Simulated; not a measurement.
All-electron atom: Am73+ in [Ar] 3d4.

All-electron calculation, scalar-relativistic Kohn-Sham, PBE, spin-polarised, spherical densities, finite nucleus; open shells are filled with parallel spins first (spin-orbit coupling, left out, can overturn this in heavy ions); Fermi nuclear charge, rms radius 5.9048 fm. Program: a radial shooting solver on a logarithmic mesh with Libxc functionals.

Energy parts (eV):
| part | energy |
|---|---|
| total | -662583.16 |
| kinetic | 815731.75 |
| electron-nucleus | -1543363.71 |
| Hartree | 72685.20 |
| exchange-correlation | -7636.39 |

Orbitals (lengths in bohr, moments of r in powers of bohr; r(max) is where P^2 peaks; r(90%) holds 90 % of the orbital's charge):
\begin{tabular}{lrrrrrr}
orbital & occ. & eigenvalue (eV) & <r^4> & r(90%) & r(max) & <r> \\ \hline
1s up & 1 & -131262.9 & 1.648e-07 & 0.0242 & 0.007663 & 0.01301 \\
1s down & 1 & -131262.6 & 1.648e-07 & 0.0242 & 0.007663 & 0.01301 \\
2s up & 1 & -29475.36 & 0.00002166 & 0.0849 & 0.04586 & 0.05434 \\
2s down & 1 & -29449.65 & 0.00002161 & 0.0849 & 0.04583 & 0.05430 \\
2p up & 3 & -25255.45 & 0.00002013 & 0.0833 & 0.03949 & 0.05098 \\
2p down & 3 & -25233.08 & 0.00002005 & 0.0833 & 0.03946 & 0.05093 \\
3s up & 1 & -11231.95 & 0.0006486 & 0.198 & 0.1271 & 0.1352 \\
3s down & 1 & -11198.48 & 0.0006519 & 0.198 & 0.1272 & 0.1354 \\
3p up & 3 & -10035.50 & 0.0007448 & 0.205 & 0.1294 & 0.1380 \\
3p down & 3 & -10003.25 & 0.0007495 & 0.206 & 0.1295 & 0.1383 \\
3d up & 4 & -9178.082 & 0.0005252 & 0.189 & 0.1044 & 0.1239 \\
3d down & 0 & -9137.247 & 0.0005304 & 0.190 & 0.1046 & 0.1242 \\
\end{tabular}

The highest occupied level is 3d up at -9178.1 eV. For comparison, the ionisation energy in NIST's Atomic Spectra Database is 9380 eV (theoretical). In exact Kohn-Sham theory the highest level is minus the ionisation energy; the functional's error, spin-orbit coupling or QED terms that a run lacks, the filling of open shells and the uncertainty of a tabulated value can all part the two. The electron density at the nucleus is 8.695e+06 e/bohr^3 (large components only). Spin moment in Bohr magnetons: 4. Summed over all electrons, <r^2> = 0.2721 bohr^2, which gives a Langevin (diamagnetic) susceptibility term of -0.216 x 10^-6 cm^3/mol. The density falls to 0.001 e/bohr^3 at r = 0.46 bohr.

Time and hardware: the run behind this needed 0.13 s of wall time on one thread (processor not recorded).
